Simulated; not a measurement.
All-electron atom: the krypton ion Kr2+ in [Ar] 3d10 4s2 4p3 4d1 (not the ground configuration). All-electron calculation, scalar-relativistic Kohn-Sham, LDA (Slater exchange, Perdew-Wang correlation), spin-polarised, spherical densities, finite nucleus; open shells are filled with parallel spins first; Fermi nuclear charge, rms radius 4.1884 fm. Program: a radial shooting solver on a logarithmic mesh with Libxc functionals.

Local quantities along the radius. ELF = 1/(1 + alpha^2) is the electron localisation function; alpha = (tau - tau_W)/tau_unif compares the Pauli kinetic energy density with that of the uniform gas (summed over spins); s = |grad rho|/(2 (3 pi^2)^(1/3) rho^(4/3)) is the reduced gradient; -r V(r) is the screened charge that the Kohn-Sham potential of spin up presents (atomic units); r v_xc is r times the local exchange-correlation potential of spin up (hartree bohr). tau is taken from the large components.

r (bohr)    ELF    alpha       s  -r V(r)    r v_xc
0.001398  1.000  0.01974  0.5951    35.79  -0.04592
0.001849  1.000  0.01974  0.5450    35.72  -0.05971
0.002447  1.000  0.02023  0.5097    35.62  -0.07738
0.003237  1.000  0.02132  0.4865    35.50  -0.09982
0.004283  0.999  0.02323  0.4736    35.34   -0.1280
0.005667  0.999  0.02636  0.4702    35.12   -0.1628
0.007499  0.999  0.03146  0.4761    34.84   -0.2048
0.009922  0.998  0.04001  0.4923    34.47   -0.2542
0.01313   0.997  0.05522  0.5205    33.98   -0.3097
0.01737   0.993  0.08453  0.5638    33.37   -0.3685
0.02298   0.979   0.1471  0.6248    32.58   -0.4255
0.03065   0.917   0.3015  0.7016    31.58   -0.4753
0.04056   0.691   0.6694  0.7533    30.38   -0.5108
0.05366   0.368    1.311  0.6706    28.93   -0.5430
0.071     0.318    1.466  0.4175    27.22   -0.6021
0.09395   0.558   0.8906  0.2890    25.22   -0.7051
0.1243    0.767   0.5513  0.3698    22.95   -0.8129
0.1645    0.736   0.5995  0.5359    20.44   -0.8669
0.2176    0.390    1.251  0.6109    17.74   -0.8597
0.2879    0.284    1.587  0.3128    14.93   -0.9048
0.381     0.627   0.7721  0.2323    12.12    -1.058
0.5041    0.778   0.5349  0.4183    9.507    -1.153
0.667     0.659   0.7193  0.6934    7.382    -1.089
0.8825    0.281    1.599  0.8956    5.797   -0.9480
1.168     0.311    1.487  0.6054    4.686   -0.9392
1.545     0.733   0.6034  0.6348    3.896    -1.002
2.044     0.694   0.6641   1.036    3.308   -0.9505
2.705     0.306    1.506   1.713    2.890   -0.7802
3.579     0.060    3.974   2.817    2.599   -0.5741
4.735     0.010    10.17   5.346    2.386   -0.3820
6.265     0.001    36.04   13.68    2.211   -0.2107
8.289     0.000    253.3   49.80    2.085  -0.08501

On this mesh the ELF has minima near r = 0.061, 0.25, 1.0 bohr, which separate the shells, and maxima near 0.14 (0.78), 0.50 (0.78), 1.8 (0.77).

Cost: the run behind this took 0.16 s of wall time on one thread of Arm Neoverse V2. The host was shared, so the time is rough.
